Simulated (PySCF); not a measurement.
Structure problem from calculated spectra and properties.

Elements present: C, H and Si. Monoisotopic mass: 100.0708 u.

- UV, strongest line: among the 8 lowest singlet transitions: S3 at 6.74 eV (184 nm, f = 0.249) [TDDFT PBE0/def2-SVPD]
- UV, first state: lowest singlet excitation: 6.27 eV (198 nm, f = 0.032) [TDDFT PBE0/def2-SVPD]
- 13C NMR: chemical shifts (computed TMS as zero) by class: 132.8 (1 C), 130.5 (1 C), 16.2 (1 C), 16.0 (1 C), -8.7 (1 C) ppm [GIAO PBE0/pcSseg-1]
- 1H NMR: chemical shifts (computed TMS as zero) by class: 5.77 (1 H), 5.71 (1 H), 4.16 (2 H), 1.79 (2 H), 1.74 (3 H), 0.06 (3 H) ppm [GIAO PBE0/pcSseg-1]
- Rotational structure: rotational constants A, B, C: 4.089, 1.714, 1.382 GHz [GFN2-xTB]
- Triplet: lowest triplet excitation (Tamm–Dancoff): 4.27 eV [TDA PBE0/def2-SVPD]

Electronic properties: PySCF, gas phase, density fitting. Levels stand in brackets. One conformer (not necessarily the lowest) at the GFN2-xTB geometry, without solvent, vibrations or thermal averaging. Each NMR value is the plain mean over a class of atoms that symmetry, rotation or inversion makes alike.

**Question.** Which formula fits the mass and the elements?

**Answer.** C5H12Si (calculated 100.0708). No other formula that holds each of these elements comes within 0.0003 u with a fitting electron parity and a possible valence count.

**Question.** What is the compound? Reason from the data.

**Answer.** Numbering: `[CH3:1]/[CH:2]=[CH:3]\[CH2:4][SiH2:5][CH3:6]`. Its formula, C5H12Si, gives 1 degree of unsaturation: 0 rings and 1 π bond in the structure found. 5 carbons fall into 5 classes; from least to most shielded: alkene CH carbon [C3] (132.8 ppm), alkene CH carbon [C2] (130.5 ppm), allylic carbon [C1] (16.2 ppm), sp3 carbon bound to silicon [C4] (16.0 ppm), Si-methyl carbon [C6] (-8.7 ppm). Hydrogen classes from least to most shielded: 1 H on an alkene CH carbon, C3 (5.77 ppm), 1 H on an alkene CH carbon, C2 (5.71 ppm), 2 H on an SiH2 silicon, Si5 (4.16 ppm), 2 H on an sp3 carbon bound to silicon, C4 (1.79 ppm), 3 H on an allylic carbon, C1 (1.74 ppm), 3 H on an Si-methyl carbon, C6 (0.06 ppm). The optimised geometry has point group C1 and is an asymmetric top. Structure: `C/C=C\C[SiH2]C`. Computed isomers that give other values at the same levels: `C=C(C)[SiH](C)C` (13C chemical shifts (computed TMS as zero) by class: 155.1 (1 C), 133.2 (1 C), 25.6 (1 C), -3.2 (2 C) ppm); `C[C@H]1C[Si@@H](C)C1` (13C chemical shifts (computed TMS as zero) by class: 30.0 (1 C), 28.8 (1 C), 23.4 (2 C), -0.7 (1 C) ppm); `C=CC[SiH2]CC` (13C chemical shifts (computed TMS as zero) by class: 143.7 (1 C), 119.6 (1 C), 20.7 (1 C), 10.7 (1 C), 3.5 (1 C) ppm). The assignments are read from this structure; whether some other isomer fits the data as well wasn't checked.

Shape of the structure used: `[CH3:1]/[CH:2]=[CH:3]\[CH2:4][SiH2:5][CH3:6]`: C2–C3–C4–Si5 -98°, C3–C4–Si5–C6 63°.

Wall times with 18 atoms in the input: PBE0/pcSseg-1 NMR shielding (4 runs), 29 to 41 s each; TDDFT PBE0/def2-SVPD, 62 s. They ran on one thread of Arm Neoverse N1 or Arm Neoverse V1. Each time covers all that its run computed. The hosts were shared, so the times are rough.
